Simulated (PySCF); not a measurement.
**Heavy-atom effects in `[F][Nb]([F])([F])=[Se]`, F3NbSe**

Geometry (Å), atoms numbered from 1 in this order:
```xyz
5

Nb    0.023   -0.024   -0.118
Se   -0.180   -0.021    2.136
F     1.820   -0.132   -0.531
F    -0.695    1.551   -0.766
F    -0.893   -1.484   -0.783
```

Method: GIAO shieldings at PBE0/pcJ-1 (dyall-v2z on Nb, dyall-v2z on Se), no solvent, finite nuclei, PBE0-D3(BJ)/def2-SVP geometry; PySCF integrals, density fitting.

Equivalent atoms are averaged.

Isotropic shieldings, without relativity:
```tsv
atoms	σ (ppm)
Nb1	-683
Se2	-1309
F3/F4/F5	-34.0
```

(1) How do these values change with scalar relativity and with spin–orbit coupling?

(2) How much does spin–orbit coupling lower the total energy, and what happens to the HOMO–LUMO gap?

## Answers

(1) 
```tsv
atoms	place against the nearest atom past Zn	scalar change	spin change	σ, full (ppm)
Nb1	itself	+231	+196	-257
Se2	itself	+139	+407	-763
F3/F4/F5	bonded	+20.5	+7.7	-5.8
```

Scalar change: spin-free X2C less non-relativistic. Spin change: spin–orbit X2C less spin-free X2C; at a heavy nucleus it also holds the spin-dependent field terms, which shield all compounds of the element alike (a few ppm at F already).

(2) With screened-nuclear spin–orbit coupling the energy falls by 7.8 eV, nearly all of it in the cores of the heavy atoms; the gap goes from 5.14 to 5.03 eV.

Timing: 3 timed runs behind this (inputs of 5 atoms) took 83 s to 6.7 min of wall time each, on one thread of Arm Neoverse V1. The hosts were shared with other jobs.
